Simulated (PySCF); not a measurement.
Ga(Cl)3(NH3) cation (Cl3GaH3N), SMILES N.[Cl][Ga]([Cl])[Cl] (of its parts, which are bonded in the computed structure), charge +1, multiplicity 2.

The structure is a stationary point at PBE0-D3(BJ)/def2-SVP. The spin state was assumed, not searched. The isomer is the one that the SMILES or the coordinates give; other isomers of the formula were not compared.

Two levels are set side by side: PBE/def2-TZVP (PySCF) and M06-2X/def2-TZVP (PySCF). Same geometry, gas phase. Differences are taken from unrounded values.

```csv
quantity,PBE
α-spin orbital gap (eV),5.30
β-spin orbital gap (eV),0.70
mean polarisability (bohr³),74.9
```

Problem. These are the PBE values. What does M06-2X give? (The exact figures need the calculation; the answer reports its results.)

Solution. 
| quantity | M06-2X | PBE minus M06-2X |
|---|---|---|
| α-spin orbital gap (eV) | 10.08 | -4.79 |
| β-spin orbital gap (eV) | 5.02 | -4.32 |
| mean polarisability (bohr³) | 74.4 | 0.5 |

Rough cost on one machine, each run with all the roots and properties that it gave: M06-2X against PBE within a factor of 2.
